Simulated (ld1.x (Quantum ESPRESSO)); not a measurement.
# Logarithmic derivatives: Pr (Z = 59), PAW

- Element: Pr
- Generator: ld1.x (Quantum ESPRESSO) 7.5
- Type: PAW
- Functional: PBEsol
- Relativity: scalar-relativistic
- Frozen core: [Kr] 4d10
- Valence charge: 13
- Reference configuration: 4f3 5s2 5p6 5d1 6s1 6p0
- Partial waves: 5s (bound): rcut 1.95, rcutus 2.50 bohr; 6s (bound): rcut 1.95, rcutus 2.50 bohr; 5p (bound): rcut 2.75, rcutus 3.35 bohr; 6p (bound, empty): rcut 2.75, rcutus 3.35 bohr; 5d (bound): rcut 1.75, rcutus 2.40 bohr; 5d channel at 0.25 Ry: rcut 1.75, rcutus 2.40 bohr; 4f (bound): rcut 0.75, rcutus 0.90 bohr; 4f channel at 1.1 Ry: rcut 0.75, rcutus 0.90 bohr
- Local potential: all-electron potential smoothed inside 2.80 bohr (lloc = -2)
- Core correction: a·sin(br)/r model core, default radius (ld1.x builds one for every PAW set, though the input has nlcc=.false.)
- Augmentation charge: BESSEL, radius 0.65 bohr

The phase is arctan(r·u′/u) with u = r·R(r), unwrapped; energies in Ry, scanned from -5 to 5 Ry. A pole is an energy at which the radial function vanishes at the test radius. The pseudo phase is shifted by a multiple of π to meet the all-electron one at the reference energy, and phase errors are pseudo minus all-electron; the curves can meet again beyond the range given. Levels narrower than the energy grid can be missing from the lists of poles.

| channel | radius (bohr) | reference energy (Ry) | poles, all-electron | poles, pseudo | unbroken range about the reference energy with phases within 0.05 rad | phase error 1 Ry above the reference energy (rad) |
| --- | --- | --- | --- | --- | --- | --- |
| s | 3.64 | -0.22 | -2.77, 1.28 | -2.77, 1.28 | -2.8 to 3.1 | -0.000 |
| p | 3.64 | -0.07 | -1.44, 2.16 | -1.44, 2.02 | below 2.9 | -0.014 |
| d | 3.64 | -0.10 | 0.34, 3.79 | 0.34, 3.80 | the whole range | -0.000 |
| f | 3.64 | -0.02 | 0.01, 2.35 | 0.01, 2.36 | below 3.6 | -0.001 |

The ghost test of this file was not conclusive. Its overlap operator is not positive definite in a basis up to 400 Ry (lowest eigenvalue d -0.59), so the file is unfit for use: the generalised eigenproblem breaks down once the basis is large enough, and its test numbers describe a broken file.

Phases in the s channel:

```tsv
E (Ry)	all-electron	pseudo
-5.00	1.439	1.439
-4.74	1.435	1.435
-4.48	1.430	1.430
-4.22	1.425	1.425
-3.96	1.419	1.419
-3.70	1.412	1.412
-3.44	1.403	1.403
-3.18	1.390	1.390
-2.92	1.353	1.353
-2.66	-1.721	-1.721
-2.40	-1.758	-1.758
-2.14	-1.778	-1.778
-1.88	-1.799	-1.799
-1.62	-1.825	-1.825
-1.36	-1.860	-1.861
-1.10	-1.911	-1.911
-0.84	-1.993	-1.993
-0.58	-2.148	-2.149
-0.32	-2.529	-2.530
-0.06	-3.473	-3.474
0.20	-4.195	-4.196
0.46	-4.460	-4.460
0.72	-4.583	-4.583
0.98	-4.655	-4.655
1.24	-4.705	-4.706
1.50	-4.746	-4.747
1.76	-4.782	-4.783
2.02	-4.819	-4.821
2.28	-4.860	-4.863
2.54	-4.912	-4.919
2.80	-4.990	-5.005
3.06	-5.128	-5.166
3.32	-5.452	-5.587
3.58	-6.351	-6.664
3.84	-7.193	-7.330
4.10	-7.489	-7.554
4.36	-7.617	-7.658
4.62	-7.688	-7.718
4.88	-7.733	-7.759
```

The calculation behind this took 3.3 s (wall time) on one thread (processor not recorded).
